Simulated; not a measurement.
Reactions of `C[S][Ge][OH]`.

Computed with an electronic-structure code on PBE0-D4/def2-TZVP structures; ΔE is electronic, products minus reactants. CBS: MP2 limit from def2 TZ/QZ plus the TZ coupled-cluster correction, frozen cores. This one scheme is used for every species. DFT in def2-TZVPP. Triplets are unrestricted, without spin–orbit coupling. def2 core potentials past Kr. For Ge, Mo outer-core shells are correlated without core-valence functions, which leaves a few kJ/mol of doubt a bond. Scalar relativity is left out up to krypton. Each species was taken in one conformer, which may not be the lowest.

| reaction | B2PLYP (kJ/mol) | PBE0-D4 (kJ/mol) | CCSD(T)/CBS(def2) (kJ/mol) |
| --- | --- | --- | --- |
| `C[S][Ge][OH]` + CH₃SH → `C[S][Ge][S]C` + H₂O | -14 | -29 | -27 |
| `C[S][Ge][OH]` + `[O]=[Mo](=[O])([OH])[F]` → `C[O][Mo](=[O])(=[O])[F]` + `[OH][Ge][SH]` | 24 | 29 | 30 |
| `C[S][Ge][OH]` + H₂S → `[OH][Ge][SH]` + CH₃SH | -1 | 0 | 2 |
| `C[S][Ge][OH]` → `[CH2]` (triplet) + `[OH][Ge][SH]` | 413 | 421 | 423 |
| `C[S][Ge][OH]` + NH₃ → `[NH2][Ge][OH]` + CH₃SH | 36 | 45 | 39 |
| `C[S][Ge][OH]` + H–F → `C[S][Ge][F]` + H₂O | -32 | -29 | -26 |
| `C[S][Ge][OH]` + NH₃ → `C[S][Ge][NH2]` + H₂O | 24 | 18 | 17 |

Largest T1 diagnostic: 0.025, for `[O]=[Mo](=[O])([OH])[F]`.

Wall-clock times of runs on species here: PBE0-D4/def2-TZVP vibrational analysis (12 runs), 0.8 s to 2.8 min each. They ran on 2 to 4 threads of various AMD EPYC, Arm Neoverse and Intel Xeon processors (where recorded), plus one NVIDIA H100 GPU for one of the runs. Some shared hosts and GPUs; development build.
